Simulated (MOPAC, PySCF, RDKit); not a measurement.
Internal rotation in SMILES FC(F)(F)C[SiH2][Si](F)(F)F (C₂H₄F₆Si₂). Scanned: dihedral C2–C5–Si6–Si7; all other coordinates were relaxed at GFN2-xTB. Points at φ and −φ are mirror images. Heavy atoms are numbered in the order of the SMILES FC(F)(F)C[SiH2][Si](F)(F)F, hydrogens after them in the order of the atoms that carry them; the mirror image has the same energies with the sign of each dihedral reversed.

Methods: PM6, restricted, heats of formation // GFN2-xTB (MOPAC); RKS-B3LYP/3-21G = restricted B3LYP/3-21G, density fitting // GFN2-xTB in PySCF; UFF // GFN2-xTB (RDKit).

Energies in kcal/mol, each method relative to its own lowest point.

```tsv
φ / °	PM6	RKS-B3LYP/3-21G	UFF
-165	0.2	2.4	0.5
-150	0.5	2.3	1.2
-135	1.0	3.0	2.6
-120	1.1	3.1	2.7
-105	1.2	2.7	2.5
-90	1.1	2.0	1.9
-75	0.7	1.2	0.7
-60	0.7	0.4	0.2
-45	1.2	0.0	0.7
-30	1.7	0.5	1.5
-15	2.0	1.6	2.4
0	2.1	2.5	2.9
15	2.0	1.6	2.4
30	1.7	0.5	1.5
45	1.2	0.0	0.7
60	0.7	0.4	0.2
75	0.7	1.2	0.7
90	1.1	2.0	1.9
105	1.2	2.7	2.5
120	1.1	3.1	2.7
135	1.0	3.0	2.6
150	0.5	2.3	1.2
165	0.2	2.4	0.5
180	0.0	2.7	0.0
```
